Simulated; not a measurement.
Results of a calculation; reference values are marked as such.
Species: Fm LXXVIII. Configuration: [Ar] 3d5.

Code: a radial shooting solver on a logarithmic mesh with Libxc functionals. Model: Dirac Kohn-Sham, PBE, spin-unpolarised, spherical densities, finite nucleus; open shells fill j = l - 1/2 first; Fermi nuclear charge, rms radius 5.89 fm (estimated from 0.836 A^(1/3) + 0.57 fm).

Energy parts (eV):
| part | energy |
|---|---|
| total | -764673.00 |
| kinetic | 1027622.55 |
| electron-nucleus | -1868679.24 |
| Hartree | 85096.02 |
| exchange-correlation | -8712.33 |

Orbitals (lengths in bohr, moments of r in powers of bohr; <r^-3> diverges for s and p1/2; r(90%) holds 90 % of the orbital's charge):
| orbital | occ. | eigenvalue (eV) | r(90%) | <r^2> | <r> | <r^-3> |
|---|---|---|---|---|---|---|
| 1s1/2 | 2 | -148452.0 | 0.0225 | 0.0002051 | 0.01201 | - |
| 2s1/2 | 2 | -33582.24 | 0.0785 | 0.002948 | 0.04926 | - |
| 2p1/2 | 2 | -32771.10 | 0.0673 | 0.001983 | 0.03931 | - |
| 2p3/2 | 4 | -26867.50 | 0.0821 | 0.003110 | 0.05053 | 48660 |
| 3s1/2 | 2 | -12706.43 | 0.184 | 0.01796 | 0.1248 | - |
| 3p1/2 | 2 | -12367.47 | 0.176 | 0.01582 | 0.1160 | - |
| 3p3/2 | 4 | -10847.18 | 0.200 | 0.02083 | 0.1339 | 13900 |
| 3d3/2 | 4 | -10372.28 | 0.176 | 0.01512 | 0.1140 | 2527 |
| 3d5/2 | 1 | -10066.96 | 0.182 | 0.01640 | 0.1192 | 1849 |

The highest occupied level is 3d5/2 at -10067.0 eV. Summed over all electrons, <r^2> = 0.2505 bohr^2, which gives a Langevin (diamagnetic) susceptibility term of -0.198 x 10^-6 cm^3/mol. For comparison, the ionisation energy in NIST's Atomic Spectra Database is 10160 eV (theoretical). In exact Kohn-Sham theory the highest level is minus the ionisation energy, but local and semilocal functionals leave it too shallow, through self-interaction and a potential that decays too fast; potentials with the right tail come closer. The density falls to 0.001 e/bohr^3 at r = 0.44 bohr. The electron density at the nucleus is 1.205e+07 e/bohr^3.

Beside tabulated values, note that spin-unpolarised runs miss the spin-polarisation part of the exchange energy of open shells.

The run behind this needed 0.07 s (wall time) on one thread (processor not recorded).
